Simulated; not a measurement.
Values are calculated unless marked as measured or tabulated.
Correlation energies from several functionals, in hartree. Species: Mt4+ [Rn] 5f14 6d5; Cr+ [Ar] 3d5; Ga2+ [Ar] 3d10 4s1; No+ [Rn] 5f14 7s1; Cm+ [Rn] 5f7 7s2. Level of theory: non-relativistic Kohn-Sham, LDA (Slater exchange, Perdew-Wang correlation), spin-polarised, spherical densities, point nucleus (a radial shooting solver on a logarithmic mesh with Libxc functionals). Every spin shell is full or empty, so the densities are truly spherical. Functionals are evaluated on that one density, not self-consistently.

| functional | Mt4+ | Cr+ | Ga2+ | No+ | Cm+ |
|---|---|---|---|---|---|
| PW92 | -11.601 | -1.9205 | -2.6617 | -10.935 | -10.091 |
| VWN5 | -11.646 | -1.9303 | -2.6746 | -10.978 | -10.131 |
| PBE | -7.0139 | -0.97638 | -1.4023 | -6.5911 | -6.0107 |
| PBEsol | -7.7932 | -1.1259 | -1.6056 | -7.3345 | -6.7097 |
| LYP | -5.9030 | -1.0072 | -1.4187 | -5.6248 | -5.1901 |
| PW91 | -7.5012 | -1.0659 | -1.5249 | -7.0480 | -6.4394 |
| OP (B88) | -5.8286 | -0.96913 | -1.3728 | -5.5461 | -5.0963 |
| TPSS | -7.0062 | -0.97869 | -1.4041 | -6.5858 | -6.0087 |
| SCAN | -7.0563 | -0.97975 | -1.4131 | -6.6630 | -6.0851 |
| r2SCAN | -7.0541 | -0.98643 | -1.4216 | -6.6685 | -6.0962 |
| B95 | -8.8047 | -1.1497 | -1.6878 | -8.2480 | -7.5212 |

Cost: 5 timed runs behind this took 0.25 to 0.6 s of wall time each (median 0.52 s), on one thread of Intel Xeon Platinum 8259CL. The hosts were shared, so the times are rough.
